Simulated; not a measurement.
**Appearance energy of a fragment ion: CH9NSi2 → [SiH3]+ + CH6NSi + e⁻**

Species: CH9NSi2 `CN[SiH2][SiH3]`, singlet; [SiH3]+ `[SiH3+]`, singlet; CH6NSi `CN[SiH2]`, doublet. 

Shapes, held fixed at every level: PBE0-D4/def2-TZVP. Flexible molecules stand in one conformer, not always the lowest. Programs: an electronic-structure code. Electronic energies: no zero-point or thermal term.

```
               level                    kind  ΔE (eV) core time (sum over the molecules)
r2SCAN-D4/def2-TZVPP                meta-GGA   +11.37                               27 s
 B3LYP-D4/def2-TZVPP           global hybrid   +11.31                               22 s
 BHLYP-D4/def2-TZVPP           global hybrid   +11.21                               19 s
  PBE0-D4/def2-TZVPP           global hybrid   +11.41                               16 s
  wB97X-V/def2-TZVPP  range-separated hybrid   +11.38                               43 s
   B2PLYP/def2-TZVPP           double hybrid   +11.13                               29 s
       CCSD/def2-SVP   coupled cluster or CI   +10.92                                  –
      MP2/def2-TZVPP     perturbation theory   +11.19                                  –
```

MP2/def2-TZVPP gives ΔE = +11.19 eV; the levels span +10.92 to +11.41. The median of the levels is +11.26. No measured value is set beside it here. Open shells run unrestricted unless RO is named. The onset seen in experiment also holds zero-point changes and kinetic shifts. Core time is wall time times threads, on shared x86 and Arm servers, and rough.

Run times: 27 timed runs behind this (inputs of 4 to 13 atoms) took 0.15 s to 1.9 min of wall time each (median 2.7 s), on 2 to 4 threads (processor not recorded). Of these: PBE0-D4/def2-TZVPP single point (3 runs), 0.25 to 4.3 s each; PBE0-D4/def2-TZVP vibrational analysis (3 runs), 2 s to 1.9 min each. This isn't a like-for-like benchmark. The program was a development build.
